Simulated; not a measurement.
Molecule: CH3I2Si, charge 0, multiplicity 2. It need not be the lowest isomer of its formula. 
Structure (B3LYP-D3(BJ)/def2-TZVP minimum search):
```xyz
7

C     -2.5572    -0.2363    -0.1983
Si    -0.7695    -0.0419    -0.7493
I      0.5229    -2.0036     0.0267
I      0.1344     2.0569     0.1986
H     -2.6045    -0.2869     0.8910
H     -3.1434     0.6177    -0.5403
H     -2.9738    -1.1541    -0.6153
```
Charge 0, spin multiplicity 2.

Total electronic energies in hartree. Valence correlation only, unless marked. UHF or UKS for open shells. No spin-orbit coupling. Frozen are the shells of the preceding noble gas and the d and f shells that filled before the atom's block. Past Kr the def2 sets carry scalar-relativistic core potentials. STO-3G rows are all-electron and non-relativistic. CBS marks a two-point X^-3 extrapolation of the correlation energy; Hartree-Fock from the larger set. [CCSD(T)-MP2]/basis is that difference in the basis named.

| level | program | energy (Eh) |
|---|---|---|
| HF/STO-3G | unnamed code | -14026.21694 |
| HF/def2-SVP | unnamed code | -921.79172 |
| SVWN5/def2-TZVPD | unnamed code | ___ |
| PBE-D4/def2-TZVPD | unnamed code + dftd4 | -924.68417 |
| BLYP/def2-TZVPD | unnamed code | -924.76314 |
| r2SCAN-D3(BJ)/def2-TZVPD | unnamed code + dftd3 | -925.09025 |
| B3LYP-D4/def2-TZVPD | unnamed code + dftd4 | -925.12720 |
| B3LYP/def2-TZVPD | unnamed code | -925.11156 |
| r2SCANh-D4/def2-TZVPD | unnamed code + dftd4 | -925.06679 |
| CAM-B3LYP-D4/def2-TZVPD | unnamed code + dftd4 | -924.89265 |
| wB97M-V/def2-TZVPD | unnamed code | -924.81926 |
| wB97X-V/def2-TZVPD | unnamed code | -924.81518 |
| B2GP-PLYP/def2-TZVPD | unnamed code | -923.98503 |
| B2PLYP-D4/def2-TZVPD | unnamed code + dftd4 | -924.19456 |
| PBE-QIDH/def2-TZVPD | unnamed code | ___ |
| RPA@PBE/def2-TZVPP | unnamed code | -922.86604 |
| RPA@PBE/def2-QZVPP | unnamed code | -922.99050 |
| RI-MP2/def2-QZVPP | unnamed code | -922.57990 |
| CCSD/STO-3G | unnamed code | -14026.33304 |
| CCSD/def2-SVP | unnamed code | -922.24789 |
| CCSD(T)/def2-QZVPP | unnamed code | -922.65422 |
| RI-MP2/CBS(def2-TZVPP,def2-QZVPP)+[CCSD(T)-MP2]/def2-QZVPP | unnamed code | -922.6971 |
| CCSD(T)/CBS(def2-TZVPP,def2-QZVPP) | unnamed code | -922.6975 |

Q: What belongs in the gaps?

A: 
- SVWN5/def2-TZVPD, energy (Eh): -922.55948
- PBE-QIDH/def2-TZVPD, energy (Eh): -924.10308
